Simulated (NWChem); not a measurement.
System: Ga2H6; SMILES of its parts [GaH3].[GaH3]

Excerpt of the output:

```
             Northwest Computational Chemistry Package (NWChem) 7.3.0
             --------------------------------------------------------

                             Geometry "geometry" -> ""
                             -------------------------

 Output coordinates in angstroms (scale by  1.889725989 to convert to a.u.)

  No.       Tag          Charge          X              Y              Z
 ---- ---------------- ---------- -------------- -------------- --------------
    1 Ga                  31.0000     1.29652800     0.02735100     0.00346700
    2 Ga                  31.0000    -1.29652800    -0.02735100     0.00346700
    3 H                    1.0000    -0.02484400     1.18145400     0.00744600
    4 H                    1.0000     1.95302900     0.04082100     1.41373000
    5 H                    1.0000     1.94351200     0.04077200    -1.41124000
    6 H                    1.0000     0.02484400    -1.18145400     0.00744600
    7 H                    1.0000    -1.95302900    -0.04082100     1.41373000
    8 H                    1.0000    -1.94351200    -0.04077200    -1.41124000

 Effective nuclear repulsion energy (a.u.)     296.8598433979

                              NWChem Property Module
                              ----------------------

  itol2e modified to match energy
  convergence criterion.

                                 NWChem DFT Module
                                 -----------------

 Summary of "ao basis" -> "ao basis" (spherical)
 ------------------------------------------------------------------------------
       Tag                 Description            Shells   Functions and Types
 ---------------- ------------------------------  ------  ---------------------
 Ga                         def2-svp                12       32   5s4p3d
 H                          def2-svp                 3        5   2s1p

  itol2e modified to match energy
  convergence criterion.

            General Information
            -------------------
          SCF calculation type: DFT
          Wavefunction type:  closed shell.
          No. of atoms     :     8
          No. of electrons :    68
           Alpha electrons :    34
            Beta electrons :    34
          Charge           :     0
          Spin multiplicity:     1
          Use of symmetry is: off; symmetry adaption is: off
          Maximum number of iterations: 150
          AO basis - number of functions:    94
                     number of shells:    42
          Convergence on energy requested:  1.00D-07
          Convergence on density requested:  1.00D-05
          Convergence on gradient requested:  5.00D-04

              XC Information
              --------------
                         B3LYP Method XC Potential
                     Hartree-Fock (Exact) Exchange  0.200
                        Slater Exchange Functional  0.800 local
                    Becke 1988 Exchange Functional  0.720 non-local
              Lee-Yang-Parr Correlation Functional  0.810
                  VWN I RPA Correlation Functional  0.190 local

             Grid Information
             ----------------
          Grid used for XC integration:  fine
          Radial quadrature: Mura-Knowles
          Angular quadrature: Lebedev.
          Tag              B.-S. Rad. Rad. Pts. Rad. Cut. Ang. Pts.
          ---              ---------- --------- --------- ---------
          Ga                  1.30      140          11.0       974
          H                   0.35       60          12.0       590
          Grid pruning is: on
          Number of quadrature shells:   640
          Spatial weights used:  Erf1

      Superposition of Atomic Density Guess
      -------------------------------------

 Sum of atomic energies:       -3848.94739617

      Non-variational initial energy
      ------------------------------

 Total energy =   -3849.636768
 1-e energy   =   -5964.150252
 2-e energy   =    1817.653641
 HOMO         =      -0.353522
 LUMO         =       0.013533

   convergence    iter        energy       DeltaE   RMS-Dens  Diis-err
 ---------------- ----- ----------------- --------- --------- ---------
 d= 0,ls=0.0,diis     1  -3852.8630496046 -4.15D+03  6.65D-03  1.68D-01
 d= 0,ls=0.0,diis     2  -3852.8869550149 -2.39D-02  1.35D-03  5.80D-02
 d= 0,ls=0.0,diis     3  -3852.8906102111 -3.66D-03  5.00D-04  7.47D-03
 d= 0,ls=0.0,diis     4  -3852.8909317894 -3.22D-04  2.60D-04  9.18D-04
 d= 0,ls=0.0,diis     5  -3852.8910174666 -8.57D-05  3.20D-05  6.93D-06
  Resetting Diis
 d= 0,ls=0.0,diis     6  -3852.8910190319 -1.57D-06  2.75D-06  4.04D-08
 d= 0,ls=0.0,diis     7  -3852.8910190410 -9.07D-09  3.58D-07  5.85D-10

         Total DFT energy =    -3852.891019040966
      One electron energy =    -5962.280268608744
           Coulomb energy =     1964.924682155194
    Exchange-Corr. energy =     -152.395275985334
 Nuclear repulsion energy =      296.859843397919

 Numeric. integr. density =       67.999987790080

                       DFT Final Molecular Orbital Analysis
                       ------------------------------------

 Vector   32  Occ=2.000000D+00  E=-3.305205D-01
              MO Center= -1.8D-08, -3.7D-10,  7.0D-03, r^2= 5.5D+00
   Bfn.  Coefficient  Atom+Function         Bfn.  Coefficient  Atom+Function
  ----- ------------  ---------------      ----- ------------  ---------------
    14      0.227861  1 Ga pz                46      0.227861  2 Ga pz
    70      0.223557  4 H  s                 85      0.223557  7 H  s
    75     -0.222432  5 H  s                 90     -0.222432  8 H  s
    11     -0.134106  1 Ga pz                43     -0.134106  2 Ga pz
    71      0.127002  4 H  s                 86      0.127002  7 H  s

 Vector   33  Occ=2.000000D+00  E=-3.274286D-01
              MO Center=  5.6D-09,  2.9D-09, -1.4D-03, r^2= 5.0D+00
   Bfn.  Coefficient  Atom+Function         Bfn.  Coefficient  Atom+Function
  ----- ------------  ---------------      ----- ------------  ---------------
    12      0.227536  1 Ga px                44     -0.227536  2 Ga px
    65     -0.195127  3 H  s                 80     -0.195127  6 H  s
    75      0.181074  5 H  s                 90      0.181074  8 H  s
    70      0.179965  4 H  s                 85      0.179965  7 H  s
    66     -0.130326  3 H  s                 81     -0.130326  6 H  s

 Vector   34  Occ=2.000000D+00  E=-3.109357D-01
              MO Center=  1.8D-08,  3.1D-10, -2.5D-04, r^2= 5.9D+00
   Bfn.  Coefficient  Atom+Function         Bfn.  Coefficient  Atom+Function
  ----- ------------  ---------------      ----- ------------  ---------------
    70      0.238837  4 H  s                 75     -0.239318  5 H  s
    85     -0.238837  7 H  s                 90      0.239318  8 H  s
    14      0.215899  1 Ga pz                46     -0.215899  2 Ga pz
    76     -0.134925  5 H  s                 91      0.134925  8 H  s
    17      0.134199  1 Ga pz                49     -0.134199  2 Ga pz

 Vector   35  Occ=0.000000D+00  E=-5.047166D-02
              MO Center= -1.3D-09, -8.2D-10,  3.7D-03, r^2= 5.9D+00
   Bfn.  Coefficient  Atom+Function         Bfn.  Coefficient  Atom+Function
  ----- ------------  ---------------      ----- ------------  ---------------
    16      0.633961  1 Ga py                48     -0.633961  2 Ga py
    13      0.332039  1 Ga py                45     -0.332039  2 Ga py
    10     -0.166263  1 Ga py                42      0.166263  2 Ga py
     7      0.053636  1 Ga py                39     -0.053636  2 Ga py

[...]

          -----------------------
          Electric field gradient
          -----------------------

 1 a.u. = 0.324123 10**(16) esu/cm**3  ( or statvolts/cm**2 ) = 0.97174 10**(22) v/m**2

 ------------------------------------------------------------
   Atom      X         Y         Z
 ------------------------------------------------------------
    1 Ga   2.45008   0.05169   0.00655
 ------------------------------------------------------------

 Electric field gradient in molecular frame (a.u.)
         XX             YY             ZZ             XY             XZ             YZ
 ------------------------------------------------------------------------------------------
       -0.382080      -1.474471       1.856551       0.022366       0.007237      -0.000016

 Principal components (a.u.) and orientation
 of principal axis w.r.t. absolute frame                      Asymmetry parameter eta
 --------------------------------------------------------------------------------------
        1.856575      -1.474929      -0.381646                       0.588871

        0.003233      -0.020462       0.999785
        0.000017       0.999791       0.020462
        0.999995       0.000049      -0.003233

 ------------------------------------------------------------
   Atom      X         Y         Z
 ------------------------------------------------------------
    2 Ga  -2.45008  -0.05169   0.00655
 ------------------------------------------------------------

 Electric field gradient in molecular frame (a.u.)
         XX             YY             ZZ             XY             XZ             YZ
 ------------------------------------------------------------------------------------------
       -0.382080      -1.474471       1.856551       0.022366      -0.007237       0.000016

 Principal components (a.u.) and orientation
 of principal axis w.r.t. absolute frame                      Asymmetry parameter eta
 --------------------------------------------------------------------------------------
        1.856575      -1.474929      -0.381646                       0.588871

       -0.003233      -0.020462       0.999785
       -0.000017       0.999791       0.020462
        0.999995      -0.000049       0.003233

 ------------------------------------------------------------
   Atom      X         Y         Z
 ------------------------------------------------------------
    3 H   -0.04695   2.23262   0.01407
 ------------------------------------------------------------

 Electric field gradient in molecular frame (a.u.)
         XX             YY             ZZ             XY             XZ             YZ
 ------------------------------------------------------------------------------------------
       -0.053491      -0.017975       0.071466      -0.000733       0.000005      -0.000278

 Principal components (a.u.) and orientation
 of principal axis w.r.t. absolute frame                      Asymmetry parameter eta
 --------------------------------------------------------------------------------------
        0.071467      -0.053506      -0.017961                       0.497360

        0.000060       0.999788      -0.020614
       -0.003103       0.020614       0.999783
        0.999995       0.000004       0.003104

 ------------------------------------------------------------
   Atom      X         Y         Z
 ------------------------------------------------------------
    4 H    3.69069   0.07714   2.67156
 ------------------------------------------------------------

 Electric field gradient in molecular frame (a.u.)
         XX             YY             ZZ             XY             XZ             YZ
 ------------------------------------------------------------------------------------------
        0.030720       0.063476      -0.094196      -0.000673      -0.074977      -0.001541

 Principal components (a.u.) and orientation
 of principal axis w.r.t. absolute frame                      Asymmetry parameter eta
 --------------------------------------------------------------------------------------
       -0.129337       0.065847       0.063490                       0.018225

        0.424219       0.905322      -0.020740
        0.008719       0.018818       0.999785
        0.905517      -0.424309       0.000089

 ------------------------------------------------------------
   Atom      X         Y         Z
 ------------------------------------------------------------
    5 H    3.67271   0.07705  -2.66686
 ------------------------------------------------------------

 Electric field gradient in molecular frame (a.u.)
         XX             YY             ZZ             XY             XZ             YZ
 ------------------------------------------------------------------------------------------
        0.031710       0.063467      -0.095177      -0.000660       0.074117       0.001539

 Principal components (a.u.) and orientation
 of principal axis w.r.t. absolute frame                      Asymmetry parameter eta
 --------------------------------------------------------------------------------------
       -0.129310       0.065829       0.063481                       0.018160

       -0.418139       0.908148      -0.020669
       -0.008684       0.018756       0.999786
        0.908342       0.418229       0.000044

 ------------------------------------------------------------
   Atom      X         Y         Z
 ------------------------------------------------------------
    6 H    0.04695  -2.23262   0.01407
 ------------------------------------------------------------

 Electric field gradient in molecular frame (a.u.)
         XX             YY             ZZ             XY             XZ             YZ
 ------------------------------------------------------------------------------------------
       -0.053491      -0.017975       0.071466      -0.000733      -0.000005       0.000278

 Principal components (a.u.) and orientation
 of principal axis w.r.t. absolute frame                      Asymmetry parameter eta
 --------------------------------------------------------------------------------------
        0.071467      -0.053506      -0.017961                       0.497360

       -0.000060       0.999788      -0.020614
        0.003103       0.020614       0.999783
        0.999995      -0.000004      -0.003104

 ------------------------------------------------------------
   Atom      X         Y         Z
 ------------------------------------------------------------
    7 H   -3.69069  -0.07714   2.67156
 ------------------------------------------------------------

 Electric field gradient in molecular frame (a.u.)
         XX             YY             ZZ             XY             XZ             YZ
 ------------------------------------------------------------------------------------------
        0.030720       0.063476      -0.094196      -0.000673       0.074977       0.001541

 Principal components (a.u.) and orientation
 of principal axis w.r.t. absolute frame                      Asymmetry parameter eta
 --------------------------------------------------------------------------------------
       -0.129337       0.065847       0.063490                       0.018225

       -0.424219       0.905322      -0.020740
       -0.008719       0.018818       0.999785
        0.905517       0.424309      -0.000089

 ------------------------------------------------------------
   Atom      X         Y         Z
 ------------------------------------------------------------
    8 H   -3.67271  -0.07705  -2.66686
 ------------------------------------------------------------

 Electric field gradient in molecular frame (a.u.)
         XX             YY             ZZ             XY             XZ             YZ
 ------------------------------------------------------------------------------------------
        0.031710       0.063467      -0.095177      -0.000660      -0.074117      -0.001539

 Principal components (a.u.) and orientation
 of principal axis w.r.t. absolute frame                      Asymmetry parameter eta
 --------------------------------------------------------------------------------------
       -0.129310       0.065829       0.063481                       0.018160

        0.418139       0.908148      -0.020669
        0.008684       0.018756       0.999786
        0.908342      -0.418229      -0.000044
```

Level: B3LYP/def2-SVP. Coordinates come from a PBE0/def2-SVP optimisation. B3LYP is NWChem's, with the RPA form of VWN correlation. NWChem prints the field gradient with the sign opposite to the second derivative of the potential.

**Question.** Which NWChem input produces such a log?

**Answer.** One answer among several that fit: the input that was run:
```
start job
memory heap 200 mb stack 900 mb global 1100 mb
geometry units angstroms noautosym nocenter noautoz
  Ga     1.296528     0.027351     0.003467
  Ga    -1.296528    -0.027351     0.003467
  H     -0.024844     1.181454     0.007446
  H      1.953029     0.040821     1.413730
  H      1.943512     0.040772    -1.411240
  H      0.024844    -1.181454     0.007446
  H     -1.953029    -0.040821     1.413730
  H     -1.943512    -0.040772    -1.411240
end
basis spherical
  Ga library def2-svp
  H library def2-svp
end
dft
  xc b3lyp
  iterations 150
end
property
  efieldgrad
end
task dft property
```
